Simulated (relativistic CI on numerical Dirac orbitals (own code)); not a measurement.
**Rf²⁸⁺: computed level list**

Computed by Dirac-Coulomb-Breit CI, KLI orbitals optimised for each configuration, a model potential for QED, unscaled Slater integrals (own radial code, finite nucleus).

Configurations in the expansion (outside the closed core [Kr] 4d10): 4f14 5s2 5p6 5d8, 4f14 5s2 5p6 5d7 5f, 4f14 5s2 5p5 5d9, 4f14 5s2 5p6 5d7 6s, 4f14 5s2 5p6 5d7 5g, 4f14 5s2 5p5 5d8 5f, 4f14 5s 5p6 5d9, 4f14 5s2 5p6 5d7 6p, 4f14 5s2 5p6 5d6 5f 6s, 4f14 5s2 5p5 5d8 5g, 4f14 5s 5p6 5d8 5f, 4f14 5s2 5p6 5d6 6s 6p, 4f14 5s2 5p6 5d7 6d, 4f14 5s2 5p5 5d8 6s, 4f14 5s2 5p6 5d7 6f, 4f14 5s2 5p6 5d7 7p, 4f14 5s2 5p5 5d8 6d, 4f13 5s2 5p6 5d9, 4f14 5p6 5d9 5f, 4f14 5s2 5p6 5d6 6s2, 4f14 5s2 5p6 5d5 5f 6s2, 4f14 5s2 5p6 5d5 5g 6s2, 4f14 5s2 5p5 5d6 5f 6s2, 4f14 5p6 5d10, 4f14 5p5 5d10 5f, 4f14 5p6 5d9 6s, 4f14 5p5 5d10 6s, 4f14 5p5 5d9 5f 6s. Double excitations out of closed p, d and f shells are left out; levels of such configurations are missing from the list, as are those of other unlisted configurations, and high levels can miss mixing partners. These lack a partner that the ground configuration has and come out too high: 4f14 5s2 5p5 5d8 5g, 4f14 5s2 5p5 5d8 6d.

The lowest level is 4f14 5s2 5p6 5d8 3F_4, with 85 % of that term; Hund's rules for 4f14 5s2 5p6 5d8 give 3F with J = 4, in agreement.

| No. | Configuration | Term | J | E (eV) | % | Lifetime (s) | jj configuration (%) |
| --- | --- | --- | --- | --- | --- | --- | --- |
| 1 | 4f14 5s2 5p6 5d8 | 3F | 4 | 0.000 | 85 |  | 5d5/2^4 (99) |
| 2 | 4f14 5s2 5p6 5d8 | 1D | 2 | 2.537 | 48 | 7.53e+01 | 5d5/2^4 (99) |
| 3 | 4f14 5s2 5p6 5d8 | 3P | 0 | 8.818 | 51 | 1.90e-01 | 5d5/2^4 (98) |
| 4 | 4f14 5s2 5p6 5d8 | 3F | 3 | 22.342 | 99 | 7.22e-06 | 5d3/2^3 5d5/2^5 (99) |
| 5 | 4f14 5s2 5p6 5d8 | 3P | 2 | 24.981 | 50 | 1.26e-05 | 5d3/2^3 5d5/2^5 (99) |
| 6 | 4f14 5s2 5p6 5d8 | 3P | 1 | 26.078 | 99 | 1.11e-05 | 5d3/2^3 5d5/2^5 (99) |
| 7 | 4f14 5s2 5p6 5d8 | 1G | 4 | 26.543 | 85 | 2.47e-05 | 5d3/2^3 5d5/2^5 (99) |
| 8 | 4f14 5s2 5p6 5d8 | 3F | 2 | 46.862 | 60 | 4.53e-06 | 5d3/2^2 5d5/2^6 (99) |
| 9 | 4f14 5s2 5p6 5d8 | 1S | 0 | 54.285 | 52 | 3.25e-06 | 5d3/2^2 5d5/2^6 (98) |
| 10 | 4f14 5s2 5p5 5d9 | 1D° | 2 | 162.050 | 39 | 5.27e-11 | 5p3/2^3 5d5/2^5 (75) |
| 11 | 4f14 5s2 5p5 5d9 | 3F° | 4 | 162.296 | 84 | 9.17e-11 | 5p3/2^3 5d5/2^5 (84) |
| 12 | 4f14 5s2 5p5 5d9 | 3D° | 3 | 162.790 | 40 | 5.40e-11 | 5p3/2^3 5d5/2^5 (50) |
| 13 | 5d7(2G) 5f | 3G° | 4 | 165.537 | 28 | 3.32e-10 | 5d5/2^3 5f5/2 (92) |
| 14 | 5d7(4F) 5f | 5G° | 5 | 165.942 | 33 | 2.30e-09 | 5d5/2^3 5f5/2 (88) |
| 15 | 5d7(2G) 5f | 3P° | 2 | 167.143 | 26 | 1.69e-09 | 5d5/2^3 5f5/2 (93) |
| 16 | 5d7(4F) 5f | 5G° | 6 | 167.663 | 26 | 1.30e-04 | 5d5/2^3 5f5/2 (82) |
| 17 | 5d7(2P) 5f | 3D° | 1 | 167.775 | 42 | 2.15e-10 | 5d5/2^3 5f5/2 (73) |
| 18 | 5d7(2D) 5f | 3F° | 2 | 168.339 | 44 | 1.88e-10 | 5d5/2^3 5f5/2 (86) |
| 19 | 5d7(4F) 5f | 3I° | 7 | 168.411 | 31 | 4.80e-02 | 5d5/2^3 5f5/2 (94) |
| 20 | 5d7(2G) 5f | 3F° | 3 | 168.879 | 24 | 5.87e-11 | 5d5/2^3 5f5/2 (56) |
| 21 | 5d7(2P) 5f | 3G° | 4 | 169.658 | 30 | 5.30e-10 | 5d5/2^3 5f5/2 (91) |
| 22 | 5d7(2P) 5f | 3F° | 3 | 170.463 | 35 | 6.14e-10 | 5d5/2^3 5f5/2 (88) |
| 23 | 5d7(4F) 5f | 3H° | 6 | 171.692 | 44 | 2.19e-05 | 5d5/2^3 5f7/2 (82) |
| 24 | 5d7(4F) 5f | 5I° | 8 | 172.000 | 56 | 3.05e-03 | 5d5/2^3 5f7/2 (99) |
| 25 | 5d7(2D) 5f | 3P° | 0 | 172.017 | 56 | 4.26e-09 | 5d5/2^3 5f5/2 (97) |
| 26 | 5d7(2P) 5f | 3D° | 1 | 172.966 | 32 | 3.80e-11 | 5d5/2^3 5f5/2 (48) |
| 27 | 5d7(4F) 5f | 5H° | 7 | 173.425 | 41 | 6.39e-04 | 5d5/2^3 5f7/2 (93) |
| 28 | 5d7(2P) 5f | 3G° | 5 | 173.497 | 30 | 7.98e-09 | 5d5/2^3 5f5/2 (54) |
| 29 | 5d7(4F) 5f | 3D° | 2 | 173.535 | 35 | 4.77e-10 | 5d5/2^3 5f7/2 (92) |
| 30 | 5d7(2D) 5f | 3F° | 3 | 173.746 | 33 | 1.37e-10 | 5d5/2^3 5f5/2 (88) |
| 31 | 5d7(2D) 5f | 3G° | 4 | 174.753 | 31 | 8.68e-10 | 5d5/2^3 5f5/2 (68) |
| 32 | 5d7(2D) 5f | 3D° | 2 | 175.164 | 32 | 8.55e-11 | 5d5/2^3 5f5/2 (83) |
| 33 | 5d7(2D) 5f | 3P° | 1 | 175.199 | 34 | 4.20e-11 | 5d5/2^3 5f5/2 (61) |
| 34 | 5d7(2P) 5f | 3G° | 5 | 176.334 | 37 | 2.61e-09 | 5d5/2^3 5f7/2 (54) |
| 35 | 5d7(2P) 5f | 3F° | 4 | 177.735 | 31 | 1.10e-09 | 5d5/2^3 5f7/2 (73) |
| 36 | 4f14 5s2 5p6 5d7 5f | 3D° | 3 | 177.775 | 19 | 6.79e-12 | 5d5/2^3 5f7/2 (51) |
| 37 | 5d7(2D) 5f | 3H° | 6 | 178.722 | 48 | 2.43e-04 | 5d5/2^3 5f7/2 (96) |
| 38 | 5d7(2D) 5f | 3F° | 4 | 180.189 | 41 | 2.34e-11 | 5d5/2^3 5f7/2 (81) |
| 39 | 5d7(4F) 5f | 5D° | 4 | 180.977 | 23 | 6.09e-12 | 5d5/2^3 5f7/2 (66) |
| 40 | 5d7(2D) 5f | 3P° | 2 | 181.155 | 30 | 2.29e-09 | 5d5/2^3 5f7/2 (93) |
| 41 | 4f14 5s2 5p6 5d7 5f | 3H° | 5 | 181.232 | 22 | 4.86e-12 | 5d5/2^3 5f7/2 (53) |
| 42 | 5d7(2G) 5f | 3P° | 1 | 181.887 | 30 | 6.05e-12 | 5d5/2^3 5f7/2 (68) |
| 43 | 5d7(2P) 5f | 3D° | 2 | 181.922 | 26 | 7.25e-12 | 5d5/2^3 5f7/2 (44) |
| 44 | 5d7(2D) 5f | 3G° | 5 | 182.729 | 39 | 4.55e-10 | 5d5/2^3 5f7/2 (93) |
| 45 | 5d7(2D) 5f | 3D° | 3 | 183.129 | 31 | 5.09e-11 | 5d5/2^3 5f7/2 (85) |
| 46 | 5d7(4F) 6s | 5F | 5 | 183.297 | 60 | 8.87e-08 | 5d5/2^3 6s (98) |
| 47 | 5d7(2D) 5f | 3G° | 3 | 184.130 | 26 | 5.35e-12 | 5d5/2^3 5f7/2 (57) |
| 48 | 4f14 5s2 5p5 5d9 | 3D° | 2 | 184.562 | 35 | 2.29e-11 | 5p3/2^3 5d3/2^3 5d5/2^6 (59) |
| 49 | 5d7(4F) 6s | 3F | 4 | 185.626 | 42 | 1.56e-08 | 5d5/2^3 6s (99) |
| 50 | 4f14 5s2 5p5 5d9 | 3P° | 1 | 186.020 | 24 | 7.27e-11 | 5p3/2^3 5d3/2^3 5d5/2^6 (50) |
| 51 | 5d7(4F) 5f | 5G° | 3 | 186.120 | 49 | 5.38e-10 | 5d3/2^3 5d5/2^4 5f5/2 (92) |
| 52 | 4f14 5s2 5p5 5d9 | 3P° | 0 | 186.415 | 55 | 1.03e-10 | 5p3/2^3 5d3/2^3 5d5/2^6 (55) |
| 53 | 5d7(2P) 6s | 3P | 2 | 187.597 | 51 | 3.24e-08 | 5d5/2^3 6s (99) |
| 54 | 5d7(4F) 5f | 5G° | 4 | 187.628 | 42 | 2.73e-09 | 5d3/2^3 5d5/2^4 5f5/2 (89) |
| 55 | 5d7(4F) 5f | 5F° | 2 | 188.026 | 26 | 1.72e-10 | 5d3/2^3 5d5/2^4 5f5/2 (84) |
| 56 | 5d7(2P) 6s | 3P | 1 | 188.493 | 31 | 1.95e-08 | 5d5/2^3 6s (99) |
| 57 | 4f14 5s2 5p5 5d9 | 3F° | 3 | 188.718 | 27 | 6.33e-11 | 5p3/2^3 5d3/2^3 5d5/2^6 (51) |
| 58 | 5d7(2D) 5f | 3D° | 1 | 189.193 | 42 | 5.07e-12 | 5d5/2^3 5f7/2 (53) |
| 59 | 5d7(2D) 6s | 3D | 3 | 189.489 | 50 | 3.77e-08 | 5d5/2^3 6s (97) |
| 60 | 5d7(4P) 5f | 5D° | 2 | 189.982 | 24 | 8.28e-10 | 5d3/2^3 5d5/2^4 5f5/2 (93) |
| 61 | 5d7(4F) 5f | 5I° | 6 | 190.028 | 30 | 7.40e-06 | 5d3/2^3 5d5/2^4 5f5/2 (90) |
| 62 | 5d7(4F) 5f | 5H° | 5 | 190.050 | 28 | 2.68e-10 | 5d3/2^3 5d5/2^4 5f5/2 (88) |
| 63 | 5d7(4P) 5f | 5D° | 1 | 190.406 | 28 | 5.50e-11 | 5d3/2^3 5d5/2^4 5f5/2 (64) |
| 64 | 5d7(2F) 5f | 3H° | 4 | 190.407 | 52 | 2.33e-09 | 5d3/2^3 5d5/2^4 5f5/2 (96) |
| 65 | 5d7(2H) 5f | 1D° | 2 | 190.514 | 21 | 1.03e-10 | 5d3/2^3 5d5/2^4 5f5/2 (85) |
| 66 | 5d7(2P) 5f | 3G° | 3 | 190.800 | 35 | 9.00e-11 | 5d3/2^3 5d5/2^4 5f5/2 (83) |
| 67 | 5d7(2D) 6s | 1D | 2 | 190.881 | 29 | 1.73e-08 | 5d5/2^3 6s (97) |
| 68 | 5d7(4P) 5f | 5D° | 0 | 191.008 | 45 | 3.78e-11 | 5d3/2^3 5d5/2^4 5f5/2 (60) |
| 69 | 5d7(2H) 5f | 3L° | 7 | 191.252 | 35 | 1.46e-05 | 5d3/2^3 5d5/2^4 5f5/2 (96) |
| 70 | 5d7(2H) 5f | 3K° | 6 | 191.412 | 28 | 1.39e-05 | 5d3/2^3 5d5/2^4 5f5/2 (93) |

Energies count from the lowest computed level; ° marks odd parity; lifetimes are radiative, by E1, M1, E2, M2, E3 decay to levels of this space only. Percentages are summed over parent terms; the parents shown are those of the largest component, closed shells are left out there. Filled j subshells are mostly left out of the jj labels.

The mean weight of the leading LS term, summed over parents, in these 70 levels is 40 %, and that of the leading jj configuration (from the same eigenvectors) 81 %, so jj coupling describes them better and the LS labels are nominal.

At this charge energies of transitions that change n are usually good to better than 1 %, and those within a shell (Δn = 0) to a few per cent. Terms inside the open d or f shell come out 10 to 20 % too wide with unscaled integrals.

LS names give the leading component of a level, which can be under half, so a name can repeat, a term be missing and a line seem to break the LS rules.

Run time: the calculation behind this took 9 s of wall time on one thread of AMD EPYC 7B13 (Zen 3). The host was shared, so the time is rough.
